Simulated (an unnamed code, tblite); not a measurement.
Forces on Cu(CNMe)F (C₂H₃CuFN) at its PBE-D4/def2-SVP geometry. Charge 0, multiplicity 1.

The xTB rows come from tblite.

GFN1-xTB (tblite), largest force 3.08 eV/Å:

```xyz
8
positions Å, forces eV/Å
Cu    2.419   -0.431    1.122    1.649   -0.295    0.763
C     0.829   -0.148    0.386   -2.764    0.479   -1.282
N    -0.232    0.036   -0.107    1.410   -0.232    0.655
C    -1.492    0.266   -0.692   -0.676    0.118   -0.314
H    -2.232    0.549    0.084    0.421   -0.142   -0.299
H    -1.852   -0.648   -1.206    0.252    0.386    0.270
H    -1.428    1.088   -1.435    0.066   -0.379    0.372
F     3.988   -0.713    1.847   -0.358    0.064   -0.165
```

GFN2-xTB (tblite), largest force 2.20 eV/Å:

```
Cu 0.960 -0.174 0.444
C -1.970 0.339 -0.915
N 0.964 -0.152 0.448
C 0.040 -0.009 0.019
H 0.487 -0.158 -0.302
H 0.309 0.406 0.307
H 0.106 -0.412 0.414
F -0.896 0.162 -0.414
```

r2SCAN-D4/def2-TZVP (unnamed code), largest force 1.81 eV/Å:

```
Cu -0.124 0.023 -0.057
C -1.510 0.251 -0.704
N 1.626 -0.269 0.756
C -0.633 0.112 -0.294
H 0.433 -0.150 -0.342
H 0.248 0.430 0.284
H 0.043 -0.411 0.394
F -0.083 0.015 -0.038
```

Wall times with 8 atoms in the input: r2SCAN-D4/def2-TZVP single point in the unnamed code, 3.7 s on 4 threads, on Arm Neoverse V1. The hosts were shared, and the unnamed code was a development build.
